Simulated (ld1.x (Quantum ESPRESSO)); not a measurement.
How hard is this erbium (Er) ultrasoft potential?

* Element: Er
* Generator: ld1.x (Quantum ESPRESSO) 7.5
* Type: ultrasoft
* Functional: PBE
* Relativity: scalar-relativistic
* Frozen core: [Kr] 4d10
* Valence charge: 22
* Reference configuration: 4f12 5s2 5p6 5d0 6s2 6p0
* Partial waves: 5s (bound): rcut 1.65, rcutus 2.10 bohr; 6s (bound): rcut 1.65, rcutus 2.10 bohr; 5p (bound): rcut 2.00, rcutus 2.10 bohr; 6p (bound, empty): rcut 2.00, rcutus 2.10 bohr; 5d (bound, empty): rcut 2.90, rcutus 4.05 bohr; 5d channel at 1.15 Ry: rcut 2.90, rcutus 4.05 bohr; 4f (bound): rcut 0.75, rcutus 0.85 bohr; 4f channel at 0.25 Ry: rcut 0.75, rcutus 0.85 bohr
* Local potential: all-electron potential smoothed inside 1.30 bohr (lloc = -1)
* Core correction: none
* Augmentation charge: PSQ, radius 0.80 bohr

The pseudo-atom Hamiltonian at the reference potential is diagonalised in spherical Bessel functions j_l(qr) that vanish at 20 bohr, with q² up to the cutoff. All-electron valence levels (Ry): 5s -3.8116, 6s -0.2816, 5p -1.9391, 6p -0.0833, 5d -0.0672, 4f -0.2304.

Task: How do the lowest levels (Ry) of each channel move with the cutoff, and are there ghosts?

Result:

```
cutoff (Ry)     s #1     s #2     s #3     p #1     p #2    p #3     d #1    d #2     f #1    f #2  Σ f·Δε (mRy)
          8  -3.7871  -0.2629   0.0044  -1.8181  -0.0708  0.0535  -0.0671  0.0559   0.0963  0.2086        4731.5
         18  -3.8114  -0.2805   0.0014  -1.9382  -0.0819  0.0491  -0.0672  0.0558   0.0963  0.2085        3927.2
         35  -3.8116  -0.2816   0.0013  -1.9390  -0.0832  0.0486  -0.0672  0.0558   0.0963  0.2085        3919.4
         55  -3.8117  -1.7037  -0.2816  -1.9391  -0.0832  0.0486  -0.0672  0.0558   0.0963  0.2085        3919.2
         90  -3.8117  -1.9998  -0.2816  -1.9391  -0.0832  0.0486  -0.0672  0.0558   0.0963  0.2083        3918.8
        140  -3.8117  -2.0083  -0.2816  -1.9391  -0.0832  0.0486  -0.0672  0.0558  -0.0950  0.0964        1623.4
        230  -3.8117  -2.0084  -0.2816  -1.9391  -0.0832  0.0486  -0.0672  0.0558  -0.2273  0.0964          36.5
        400  -3.8117  -2.0084  -0.2816  -1.9391  -0.0832  0.0486  -0.0672  0.0558  -0.2303  0.0964           0.0
```

Result: ghost state, extra bound levels that the all-electron valence spectrum of the same l lacks: s at -27.3 eV (a true bound ghost makes a file unfit for plane-wave use); 10 mRy is reached at 300 Ry and 1 mRy at over 300 Ry.

Its largest configuration-test error is +1083 meV.

The calculation behind this took 6.1 s of wall time on one thread (processor not recorded).
